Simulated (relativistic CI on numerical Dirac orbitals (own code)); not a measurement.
Th10+: sensitivity of the levels to the model

Base calculation: Dirac-Coulomb-Breit CI, KLI orbitals optimised for each configuration, QED by a radiative potential, unscaled Slater integrals.

Configurations in the expansion (outside the closed core [Xe] 4f14): 5d¹⁰6s², 5d¹⁰6s6p, 5d¹⁰6s6d, 5d¹⁰6s5f, 5d¹⁰6s6f, 5d⁹6s²5f, 5d¹⁰6p6d, 5d¹⁰6s6g, 5d¹⁰6s7s, 5d¹⁰5f6d, 5d⁹6s²6p, 5d¹⁰6s7p, 5d⁹6s²5g, 5d¹⁰5g6p, 5d¹⁰6s5g, 5d¹⁰6s7d, 5d¹⁰5f5g, 5d¹⁰6s8s, 5d¹⁰6p6g, 5d¹⁰6s8p, 5d¹⁰6p², 5d⁹5f6p², 5d¹⁰5f², 5d⁹5f³, 5d¹⁰5f6p, 5d⁹5f²6p, 5d¹⁰6d², 5d⁹5f6d², 5d¹⁰6f², 5d⁹5f6f², 5d¹⁰5g², 5d⁹5f5g². Double excitations out of closed p, d and f shells are left out; levels of such configurations are missing from the list, as are those of other unlisted configurations, and high levels can miss mixing partners. Some configurations lack a partner that the ground configuration has and come out too high, among them 5d⁹6s²6p, 5d⁹6s²5g.

Variants: (1) valence Slater integrals scaled by 0.9; (2) Breit term removed; (3) QED terms removed. Shifts of the energy above 5d¹⁰6s² ¹S0, in cm⁻¹, for the lowest level and the first level of each name with at least 55 % of one term (blank where a level changes its place among those of its configuration and J or its character, or is not in the variant):

| Level | Base | Δ(1) | Δ(2) | Δ(3) |
| --- | --- | --- | --- | --- |
| 5d¹⁰6s² ¹S0 | 0 | 0 | 0 | 0 |
| 5d¹⁰6s6p ³P°0 | 128007 | +1878 | -820 | +1042 |
| 5d¹⁰6s6p ³P°1 | 138494 | +1348 | -761 | +1042 |
| 5d¹⁰6s6p ³P°2 | 220701 | +1621 | +184 | +1005 |
| 5d¹⁰6s6p ¹P°1 | 246365 | -142 | +243 | +1015 |
| 5d¹⁰6s5f ³F°2 | 291088 | +1246 | +1358 | +1289 |
| 5d¹⁰6s5f ³F°3 | 292833 | +1206 | +1436 | +1282 |
| 5d¹⁰6s5f ³F°4 | 296446 | +1251 | +1664 | +1260 |
| 5d¹⁰6s5f ¹F°3 | 306925 | +183 | +1586 | +1272 |
| 5d¹⁰6p² ³P0 | 324933 | -1257 | -1599 | +2139 |
| 5d¹⁰6p² ³P1 | 402313 | -81 | -603 | +2116 |
| 5d¹⁰6p² ¹D2 | 402432 | +492 | -496 | +2040 |
| 5d¹⁰5f6p ³G3 | 456952 | -163 | +573 | +2385 |
| 5d¹⁰6s6d ³D1 | 469893 | -476 | +575 | +1193 |
| 5d¹⁰6s6d ³D3 | 486614 | -926 | +832 | +1279 |
| 5d¹⁰6p² ¹S0 | 517778 | -2412 | +442 | +2059 |
| 5d¹⁰5f6p ³G5 | 553948 | -463 | +1897 | +2318 |
| 5d¹⁰5f6p ³D2 | 555413 | -1512 | +1576 | +2332 |
| 5d¹⁰5f6p ¹G4 | 559846 | -1037 | +1781 | +2334 |
| 5d¹⁰5f6p ³D1 | 560286 | -1859 | +1575 | +2344 |
| 5d¹⁰5f6p ¹D2 | 577369 | -3436 | +1797 | +2248 |
| 5d¹⁰6s7s ³S1 | 584003 | -759 | +557 | +651 |

At this charge transitions that keep the count of f electrons are usually good to a few per cent. Levels and lines within the n = 5 or 6 shells can be off by up to 10 % or somewhat more, and those that change n by about 2 %, since core polarisation is missing. Levels that differ in their count of f electrons can be misplaced by several ten thousand cm⁻¹, since the correlation energy of f electrons is missing or only estimated; rates across such gaps can be off by orders of magnitude.

Ionisation energy from one configuration of each of the two ions, the ground ones as tabulated or assumed: base 164.764 eV; Breit term removed 164.889 eV; QED terms removed 164.907 eV. The NIST ASD value (theoretical) is 165 ± 2.4 eV.

LS names give the leading component of a level, which can be under half, so a name can repeat, a term be missing and a line seem to break the LS rules.

Timing: 4 timed runs behind this took 7.9 to 11 s of wall time each, on one thread of Arm Neoverse V2. The hosts were shared, so the times are rough.
